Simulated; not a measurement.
Reaction (cleavage of the B–Si bond): `CB(F)[SiH3]` + silanol → `CB(F)O[SiH3]` + SiH₄

Computed with an electronic-structure code on PBE0-D4/def2-TZVP structures; ΔE is electronic, products minus reactants. CBS: MP2 limit from def2 TZ/QZ plus the TZ coupled-cluster correction, frozen cores. This one scheme is used for every species. Functionals use def2-TZVPP. B3LYP here is the variant with VWN-RPA as its local correlation; programs differ in this. One conformer a species, not always the lowest.

`CB(F)[SiH3]`:

```xyz
10

C    -0.450   -0.536    1.439
B    -0.627   -0.306   -0.091
F    -1.728   -0.759   -0.686
Si    0.723    0.650   -1.293
H    -0.308    0.425    1.947
H    -1.285   -1.064    1.902
H     0.475   -1.094    1.626
H     1.219   -0.277   -2.350
H     1.897    1.147   -0.523
H     0.084    1.813   -1.971
```

`O[SiH3]`:

```xyz
6

O    -0.486   -0.042    1.185
Si    0.019    0.127   -0.374
H    -0.011   -0.657    1.745
H     1.427    0.607   -0.447
H    -0.885    1.125   -0.988
H    -0.064   -1.159   -1.121
```

`CB(F)O[SiH3]`:

Cartesian coordinates in Å:
```
C 0.617 -1.582 1.188
B -0.134 -0.640 0.198
F -1.242 -1.085 -0.415
O 0.275 0.617 -0.083
Si -0.346 1.786 -1.083
H 0.915 -2.504 0.681
H -0.052 -1.887 1.999
H 1.502 -1.117 1.621
H -0.361 1.304 -2.487
H 0.548 2.959 -0.960
H -1.721 2.148 -0.659
```

SiH₄:

Z-matrix (Å, degrees):
```
Si
H 1 1.485
H 1 1.485 2 109.5
H 1 1.485 2 109.5 3 -120.0
H 1 1.485 2 109.5 3 120.0
```

```tsv
level	ΔE (kJ/mol)
PBE-D4	-159.6
r2SCAN0-D4	-179.2
B3LYP	-177.0
r2SCANh	-176.7
r2SCAN0	-178.9
HF/def2-SVP	-213.0
SCS-MP2/def2-TZVPP	-184.3
CCSD(T)/def2-TZVPP	-179.0
```

**Question.** What does CCSD(T)/CBS give? (Best estimate.)

**Answer.** The program gave: -176.0 kJ/mol. The listed levels differ from it by 16.4, -3.2, -1.0, -0.7, -2.9, -37.0, -8.3, -3.0 kJ/mol.

Largest T1 diagnostic among the species: 0.013.

In def2-TZVPP, CCSD(T) changes the Hartree–Fock value by +19.0 kJ/mol (the triples alone add +2.1 kJ/mol) and MP2 changes it by +15.1 kJ/mol. From PBE to PBE0 (25 % exact exchange), in def2-TZVPP and without D4, ΔE moves by −7.9 kJ/mol. Leaving LDA and LC-ωPBE aside and taking each functional with its dispersion term where it has one, the values, not all of them listed here, spread over 28.1 kJ/mol, from BHLYP-D4 to revPBE-D4. LDA lies −9.3 kJ/mol from PBE without D4.

CCSD(T)/CBS has its own doubt, a few kJ/mol and more with outer-core shells, so smaller differences from it don't rank the levels.

Wall-clock times of runs on species here (5 to 11 atoms): revPBE-D4/def2-TZVPP single point (4 runs), 0.8 to 2.7 s each; PBE0-D4/def2-TZVPP single point (4 runs), 0.45 to 3.4 s each; BHLYP-D4/def2-TZVPP single point (4 runs), 0.5 to 3.5 s each; r2SCAN0-D4/def2-TZVPP single point (4 runs), 1.1 to 6 s each; PBE0-D4/def2-TZVP relaxation (4 runs), 2 to 75 s each; CCSD(T)/def2-TZVPP single point (4 runs), 1 s to 2.6 min each. They ran on 2 to 4 threads of Arm Neoverse V1 (where recorded). Some hosts were shared, so the times are rough. The program was a development build.
